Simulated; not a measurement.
Neutral thallium, configuration [Hg] 6p1 (the NIST ground configuration). Method: Dirac Kohn-Sham, HCTH/407, spin-unpolarised, spherical densities, finite nucleus; open shells are shared between the two j in proportion to 2j + 1; Fermi nuclear charge, rms radius 5.4759 fm; computed with a radial shooting solver on a logarithmic mesh with Libxc functionals.

Unscreened Slater integrals over Kohn-Sham orbitals (hartree). Large and small components are both included.

\begin{tabular}{lr}
integral & value \\ \hline
F0(6p3/2,6p3/2) & 0.21433 \\
F2(6p3/2,6p3/2) & 0.10704 \\
F0(6p3/2,6p1/2) & 0.23420 \\
G2(6p3/2,6p1/2) & 0.11293 \\
F0(6p3/2,6s1/2) & 0.26162 \\
G1(6p3/2,6s1/2) & 0.12783 \\
F0(6p3/2,5d5/2) & 0.28187 \\
F2(6p3/2,5d5/2) & 0.068291 \\
G1(6p3/2,5d5/2) & 0.026753 \\
G3(6p3/2,5d5/2) & 0.021097 \\
F0(6p1/2,6p1/2) & 0.26115 \\
F0(6p1/2,6s1/2) & 0.30120 \\
G1(6p1/2,6s1/2) & 0.18258 \\
F0(6p1/2,5d5/2) & 0.33536 \\
G3(6p1/2,5d5/2) & 0.038477 \\
F0(6s1/2,6s1/2) & 0.36682 \\
F0(6s1/2,5d5/2) & 0.43894 \\
G2(6s1/2,5d5/2) & 0.099088 \\
F0(5d5/2,5d5/2) & 0.64626 \\
F2(5d5/2,5d5/2) & 0.33304 \\
F4(5d5/2,5d5/2) & 0.22039 \\
\end{tabular}

Timing: the calculation behind this took 0.25 s on one thread (processor not recorded).
